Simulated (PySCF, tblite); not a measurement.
Structures optimised with GFN2-xTB, isolated species. One conformer each, none proved a minimum here. Atom numbers follow the mapped SMILES.

Task: Rank these C–N bonds from shortest to longest.
A. N6–C10 in `[CH3:1][CH2:2][C:3]([CH3:4])([CH3:5])[n:6]1[n:7][n:8][cH:9][c:10]1[F:11]` with C1–C2–C3–C4 178°, C2–C3–N6–N7 -117°
B. C6–N7 in `[C-:1]#[C:2][CH2:3][C@@H:4]([CH3:5])[C:6]#[N:7]` (charge -1) with C2–C3–C4–C5 58°
C. C6–N7 in `[CH3:1][C@@H:2]1[CH2:3][O:4][C@@H:5]([C:6]#[N:7])[CH2:8][O:9]1` with C1–C2–C3–O4 -176°, C2–C3–O4–C5 57°, C3–O4–C5–C6 -178°, O4–C5–C8–O9 57°

Result: C (1.142 Å), B (1.155 Å), A (1.352 Å).

- 1.142 Å: drawn triple, nitrile carbon to nitrile nitrogen
- 1.155 Å: drawn triple, nitrile carbon to nitrile nitrogen
- 1.352 Å: aromatic, pyrrole-type nitrogen to aromatic C–F carbon, in a 5-membered ring

Task: Order the C–C distances, shortest first.
A. C4–C6 in `[C-:1]#[C:2][CH2:3][C@@H:4]([CH3:5])[C:6]#[N:7]` (charge -1) with C2–C3–C4–C5 58°
B. C1–C2 in `[CH3:1][CH2:2][C:3]([CH3:4])([CH3:5])[n:6]1[n:7][n:8][cH:9][c:10]1[F:11]` with C1–C2–C3–C4 178°, C2–C3–N6–N7 -117°
C. C5–C6 in `[CH3:1][C@@H:2]1[CH2:3][O:4][C@@H:5]([C:6]#[N:7])[CH2:8][O:9]1` with C1–C2–C3–O4 -176°, C2–C3–O4–C5 57°, C3–O4–C5–C6 -178°, O4–C5–C8–O9 57°

Result: A (1.429 Å), C (1.448 Å), B (1.525 Å).

- 1.429 Å: drawn single, sp3 carbon next to a nitrile to nitrile carbon
- 1.448 Å: drawn single, sp3 carbon bound to oxygen to nitrile carbon
- 1.525 Å: drawn single, methyl carbon to chain CH2 carbon

Task: Order these C–C–N angles, narrowest first.
A. C3–C7–N6 in `[CH2:1]=[CH:2][c:3]1[cH:4][cH:5][n-:6][cH:7]1` (charge -1) with C1–C2–C3–C4 0°
B. C2–C3–N6 in `[CH3:1][CH2:2][C:3]([CH3:4])([CH3:5])[n:6]1[n:7][n:8][cH:9][c:10]1[F:11]` with C1–C2–C3–C4 178°, C2–C3–N6–N7 -117°
C. C4–C6–N7 in `[C-:1]#[C:2][CH2:3][C@@H:4]([CH3:5])[C:6]#[N:7]` (charge -1) with C2–C3–C4–C5 58°
D. C5–C6–N7 in `[CH3:1][C@@H:2]1[CH2:3][O:4][C@@H:5]([C:6]#[N:7])[CH2:8][O:9]1` with C1–C2–C3–O4 -176°, C2–C3–O4–C5 57°, C3–O4–C5–C6 -178°, O4–C5–C8–O9 57°

Result: B (108.7°), A (112.8°), C (174.7°), D (178.4°).

These are computed values.

Time and hardware: 4 timed runs behind this (inputs of 13 to 23 atoms) took 0.14 to 33 s of wall time each, on one thread of various AMD EPYC and Arm Neoverse processors (where recorded). Some hosts were shared with other jobs, which can slow a run.
